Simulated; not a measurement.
`C[Si](Cl)(Cl)I` + `[F][MgH]` → `C[SiH](Cl)I` + `[F][Mg][Cl]` at 400 K and 1 bar (redistribution).

Computed with an electronic-structure code on PBE0-D4/def2-TZVP structures; ΔE is electronic, products minus reactants. CCSD(T)/CBS adds triple-zeta CCSD(T) − MP2 to the extrapolated MP2 energy (def2 sets, frozen cores). Elements past krypton have def2 core potentials. For I, Mg outer-core shells are correlated without core-valence functions, which leaves a few kJ/mol of doubt a bond.

```json
{"species": "`C[Si](Cl)(Cl)I`", "CCSD(T)/CBS energy (Eh)": "-1546.10079", "H − E (kJ/mol)": "143.4", "S (J/(mol·K))": "412.4"}
{"species": "`[F][MgH]`", "CCSD(T)/CBS energy (Eh)": "-300.33731", "H − E (kJ/mol)": "34.0", "S (J/(mol·K))": "242.0"}
{"species": "`C[SiH](Cl)I`", "CCSD(T)/CBS energy (Eh)": "-1086.86491", "H − E (kJ/mol)": "156.0", "S (J/(mol·K))": "378.9"}
{"species": "`[F][Mg][Cl]`", "CCSD(T)/CBS energy (Eh)": "-759.61026", "H − E (kJ/mol)": "27.6", "S (J/(mol·K))": "281.7"}
```

H − E and S are ideal-gas, rigid-rotor, harmonic terms from PBE0-D4/def2-TZVP, for one conformer and one mirror image of each species. 1 Eh = 2625.50 kJ/mol, R = 8.31446 J/(mol·K).

By hand: ΔE, ΔH, ΔS and ΔG.

ΔE = (-1086.86491) + (-759.61026) − (-1546.10079) − (-300.33731) = -0.03707 Eh = -97.3 kJ/mol. Δ(H − E) = 156.0 + 27.6 − 143.4 − 34.0 = 6.2, so ΔH = -91.1 kJ/mol. ΔS = 378.9 + 281.7 − 412.4 − 242.0 = 6.2 J/(mol·K). ΔG = -91.1 − 400 × (6.2)/1000 = -93.6 kJ/mol.

By hand: the equilibrium constant, and the temperature at which ΔG would vanish if ΔH and ΔS stayed fixed.

log₁₀ K = −ΔG/(RT ln 10) = 12.2. ΔH and −TΔS have one sign here, so there is no such temperature.

The number of gas molecules stays the same, so ΔS is small and ΔH decides. A doubt of 5 kJ/mol in ΔE shifts log₁₀ K by 0.7 here. Other conformers and mirror images would add mixing entropy, several J/(mol·K) or more a flexible species. These are equilibria of isolated gas molecules and say nothing of rates. Largest T1 diagnostic: 0.011 (customary marks: 0.02 for closed shells, 0.045 for open ones).

ΔS is within the doubt of such terms, so its sign, and with it that verdict, could turn.

Wall-clock times of runs on species here (3 to 8 atoms): PBE0-D4/def2-TZVP relaxation (4 runs), 2.3 to 20 s each; PBE0-D4/def2-TZVP vibrational analysis (4 runs), 5.5 to 96 s each. They ran on 2 to 4 threads of various Arm Neoverse and Intel Xeon processors (where recorded). Some hosts were shared, and the program was a development build.
